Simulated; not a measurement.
Reactions of C9H20, SMILES `CCCCCC(C)(C)C`.

Program: an electronic-structure code. Geometries: PBE0-D4/def2-TZVP. ΔE: electronic, gas phase. CBS: MP2 limit from def2 TZ/QZ plus the TZ coupled-cluster correction, frozen cores. This one scheme is used for every species. For Ge outer-core shells are correlated without core-valence functions, which leaves a few kJ/mol of doubt a bond. Scalar relativity is left out up to krypton. Each species was taken in one conformer, which may not be the lowest.

(1) Order these by ΔE at CCSD(T)/CBS, lowest first. (An estimate is asked.)
A. `CCCCCC(C)(C)C` + `CCCCCCCS` → `CCCCCCCCCCS` + `CCC(C)(C)C`
B. `CCCCCC(C)(C)C` + `O[SiH2]S` → `CS[SiH2]O` + `CCCCC(C)(C)C`
C. `CCCCCC(C)(C)C` + `OC(O)F` → `CCOC(O)F` + `CCCC(C)(C)C`
D. `CCCCCC(C)(C)C` + `[NH2][GeH2][F]` → `C[NH][GeH2][F]` + `CCCCCC(C)C`
E. `CCCCCC(C)(C)C` + `BN(B)C` → `BN(B)CC` + `CCCCC(C)(C)C`

Largest T1 diagnostic: 0.011, for `[NH2][GeH2][F]`.

## Answers

(1) E (-3.2 kcal/mol), A (-0.3 kcal/mol), B (+2.3 kcal/mol), C (+8.1 kcal/mol), D (+11.0 kcal/mol).

Wall-clock times of runs on species here: PBE0-D4/def2-TZVP vibrational analysis (7 runs), 51 s to 3 min each. They ran on 2 to 4 threads of various AMD EPYC and Arm Neoverse processors. Shared hosts; development build.
